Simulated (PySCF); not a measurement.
Compound: C2H5ClO2Si.
Atom-mapped SMILES: `[OH:1][Si@@H:2]1[O:3][CH2:4][C@@H:5]1[Cl:6]` (hydrogens: H7 on O1; H8 on Si2; H9, H10 on C4; H11 on C5)

Method: PySCF 2.14.0, PBE0-D3(BJ)/def2-SVP geometry optimisation, gas phase; density fitting, grid level 1; the optimiser is geomeTRIC in internal coordinates, started from a GFN2-xTB structure.

Step 0: E = -26626.0115 eV
```
atom  x, y, z in Å  |  force x, y, z in eV/Å
O1      2.0108    1.0465    0.1676    1.121   0.080  -0.039
Si2     0.4855    0.7643    0.5892   -1.148   0.898  -0.008
O3     -0.4740    0.0059   -0.5246   -0.248  -1.126  -0.718
C4     -1.4981    1.0010   -0.6088    0.643  -0.361   0.261
C5     -0.8936    2.0771    0.2898    0.145   0.188  -0.065
Cl6    -0.4116    3.5336   -0.6119    0.235   0.251  -0.098
H7      2.2475    1.4500   -0.6671   -0.058   0.141  -0.212
H8      0.5579    0.1549    1.8969    0.078  -0.361   0.657
H9     -1.6309    1.2983   -1.6492   -0.142   0.254  -0.303
H10    -2.4322    0.5947   -0.2187   -0.430  -0.052   0.119
H11    -1.5448    2.4090    1.0928   -0.194   0.088   0.408
```

Step 1: E = -26626.1249 eV
```
atom  x, y, z in Å  |  force x, y, z in eV/Å
O1      2.0032    1.0867    0.1533    0.003  -0.030   0.025
Si2     0.4583    0.7534    0.6030    0.046  -0.057  -0.160
O3     -0.5037   -0.0704   -0.5164    0.057   0.086   0.070
C4     -1.4860    0.9696   -0.6082   -0.122  -0.035  -0.076
C5     -0.8746    2.0687    0.2780    0.017   0.107   0.004
Cl6    -0.2743    3.4964   -0.6342   -0.008  -0.141   0.064
H7      2.1309    1.5949   -0.6552   -0.057   0.033   0.016
H8      0.5704    0.0897    1.9190    0.015   0.008   0.044
H9     -1.6293    1.2941   -1.6527    0.024  -0.020   0.024
H10    -2.4568    0.6163   -0.2153    0.030   0.032  -0.011
H11    -1.5214    2.4358    1.0844   -0.004   0.017   0.001
```

Problem. Estimate the geometry and energy of step 2. (The exact step hangs on the optimiser's Hessian estimate; all steps are aligned on step 1, rigid shifts and turns removed.)

Solution. E = -26626.1287 eV, largest force 0.062 eV/Å
```
atom  x, y, z in Å  |  force x, y, z in eV/Å
O1      1.9998    1.0907    0.1497    0.025  -0.032   0.007
Si2     0.4591    0.7477    0.6018   -0.021  -0.041  -0.041
O3     -0.5075   -0.0723   -0.5136    0.022   0.007   0.029
C4     -1.4886    0.9689   -0.6095   -0.020  -0.005  -0.014
C5     -0.8725    2.0651    0.2794   -0.020   0.045   0.020
Cl6    -0.2568    3.4794   -0.6328    0.021  -0.023   0.002
H7      2.1104    1.6143   -0.6513   -0.032   0.044  -0.002
H8      0.5765    0.0890    1.9222    0.012   0.002  -0.001
H9     -1.6245    1.2908   -1.6548    0.010   0.002   0.004
H10    -2.4618    0.6227   -0.2194    0.009  -0.006   0.002
H11    -1.5176    2.4391    1.0842   -0.005   0.006  -0.006
```

The energy changes by -0.0038 eV. The first-order estimate −F·Δx gives -0.0050 eV and the mean of the old and new forces, exact on a quadratic surface, -0.0036 eV. The step makes an angle of 70° with the force vector and moves no atom by more than 0.029 Å.

The cost below is that of the whole optimisation. Time: 20 s of wall time; peak memory 0.54 GiB. Hardware: one thread, Intel Xeon 6975P-C (x86_64), shared host with 192 logical CPUs at a one-minute load of 22.
